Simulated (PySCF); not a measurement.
A PySCF script (with the pyscf-properties extension) for the NMR shieldings of `C([C@@H](C=C)C)[AsH2+][GaH3-]`, C₅H₁₄AsGa, on a GFN2-xTB geometry:

```python
import basis_set_exchange as bse
import numpy as np
from pyscf import gto, dft
from pyscf.prop import nmr

atoms = """
C    -2.255651   -1.815623   -0.023814
C    -1.787338   -0.619789    0.283603
C    -0.999065    0.248473   -0.651188
C    -1.713521    1.588268   -0.843923
C     0.409270    0.481247   -0.090638
As    1.566491   -1.101162    0.015558
Ga    3.675765    0.413592    0.554182
H    -2.098534   -2.252404   -0.997414
H    -2.827310   -2.402220    0.675108
H    -1.969815   -0.193094    1.262677
H    -0.917648   -0.255479   -1.624009
H    -1.786574    2.119943    0.102618
H    -1.168991    2.212826   -1.548832
H    -2.718933    1.427201   -1.226588
H     0.946050    1.212301   -0.712393
H     0.347521    0.912364    0.916875
H     1.174586   -1.701705   -1.297356
H     0.628763   -2.007648    0.744736
H     4.863480   -0.525087    0.886282
H     2.975533    1.166750    1.730651
H     3.647004    1.108189   -0.845660
"""
names = dict.fromkeys(["C", "As", "Ga", "H"], "pcSseg-1")
basis = {el: gto.basis.parse(bse.get_basis(n, elements=[el], fmt="nwchem")) for el, n in names.items()}
mol = gto.M(atom=atoms, basis=basis, charge=0, verbose=0)
mf = dft.RKS(mol, xc="PBE0")
mf.grids.level = 2
mf.grids.alignment = dft.numint.BLKSIZE   # the property module wants whole blocks of grid points
mf.conv_tol = 1e-9
mf.kernel()

calc = nmr.RKS(mf)   # GIAO
C = mf.mo_coeff
Co = C[:, mf.mo_occ > 0]
resp = mf.gen_response(singlet=True, hermi=2)
def vind(x):   # induced exchange potential for any number of trial vectors
    d = np.einsum("pi,xij,qj->xpq", C, 2 * x.reshape(-1, C.shape[1], Co.shape[1]), Co, optimize=True)
    return np.einsum("xpq,pi,qj->xij", resp(d - d.transpose(0, 2, 1)), C, Co, optimize=True).ravel()
mo1, _ = nmr.rhf.solve_mo1(calc, with_cphf=vind)
sigma = calc.kernel(mo1)
for i, s in enumerate(sigma):   # ppm
    print("%2d %-2s %9.2f" % (i, mol.atom_pure_symbol(i), np.trace(s) / 3))
```

Problem. What does it print?

Solution. 
```
 0 C      63.52
 1 C      33.67
 2 C     137.35
 3 C     160.84
 4 C     153.48
 5 As   1645.32
 6 Ga   1502.69
 7 H      26.26
 8 H      26.28
 9 H      25.97
10 H      29.68
11 H      30.62
12 H      30.32
13 H      30.33
14 H      29.57
15 H      30.14
16 H      28.58
17 H      27.59
18 H      27.23
19 H      27.16
20 H      27.04
```

These numbers come from an equivalent density-fitted implementation of the same equations, which agrees with the script to about 0.01 ppm for H and up to a few tenths of a ppm for heavy atoms, so last digits may differ.

Relativistic effects, spin–orbit coupling among them, are left out; they matter for As, Ga and for the light atoms bonded to it.

Size and cost of the density-fitted run: 237 basis functions, 120 s wall time on 1 thread of an Arm Neoverse N1, shared host; peak memory 1.1 GiB.
